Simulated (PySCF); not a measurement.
Species: C2H4Br2OSi.
Atom-mapped SMILES: `[Br:1]/[CH:2]=[CH:3]\[O:4][SiH2:5][Br:6]` (hydrogens: H7 on C2; H8 on C3; H9, H10 on Si5)

A GFN2-xTB structure with every atom displaced at random (by about 0.01 Å) was refined with PBE0-D3(BJ)/def2-SVP geometry optimisation, gas phase (PySCF). Values at the start:

```csv
coordinate,start
Br1–C2,1.867 Å
C2=C3,1.334 Å
C2–H7,1.089 Å
C3–O4,1.275 Å
C3–H8,1.090 Å
O4–Si5,1.645 Å
Si5–Br6,2.192 Å
Si5–H9,1.480 Å
Br1–C2–C3,124.2°
C2–C3–O4,128.5°
C3–O4–Si5,137.9°
O4–Si5–Br6,99.8°
C3–O4–Si5–Br6,179°
```

**Question.** How do these coordinates change at the PBE0-D3(BJ)/def2-SVP level?

**Answer.** 
| coordinate | PBE0-D3(BJ)/def2-SVP (Å or °) | change |
| --- | --- | --- |
| C3–O4 | 1.332 | +0.057 |
| O4–Si5 | 1.677 | +0.032 |
| Si5–Br6 | 2.217 | +0.025 |
| Br1–C2 | 1.878 | +0.011 |
| C3–H8 | 1.096 | +0.006 |
| C2=C3 | 1.337 | +0.003 |
| Si5–H9 | 1.482 | +0.002 |
| C2–H7 | 1.089 | 0.000 |
| O4–Si5–Br6 | 103.6 | +3.8 |
| C2–C3–O4 | 129.0 | +0.5 |
| Br1–C2–C3 | 123.7 | -0.5 |
| C3–O4–Si5 | 138.0 | +0.1 |
| C3–O4–Si5–Br6 | 178 | -1 |

The energy falls by 0.161 eV over 10 energy and gradient evaluations, the largest force component goes from 0.0552 to 2.0e-04 Eh/bohr, and the atoms move by 0.058 Å rms after alignment. The bond that changes most is C3–O4 (vinylic carbon bearing oxygen to silyl ether oxygen), which lengthens by 0.057 Å. Bonds longer at the end by more than 0.005 Å: 6 of 9; shorter: 0. Rotational constants go from 4060, 400.7, 366.4 to 3903, 384.3, 351.4 MHz.

The run used 144 basis functions and 66 SCF cycles in all.

PBE0-D3(BJ)/def2-SVP frequencies: not computed here. The numbers are those of one conformer.

Conformer computed: `[Br:1]/[CH:2]=[CH:3]\[O:4][SiH2:5][Br:6]`: C2–C3–O4–Si5 1°, C3–O4–Si5–Br6 178°.

Time and hardware: the PBE0-D3(BJ)/def2-SVP geometry optimisation behind this (10 atoms in its input) took 72 s on one thread of Intel Xeon 6975P-C, with a peak memory of 0.61 GiB. The host was shared, so the time is rough.
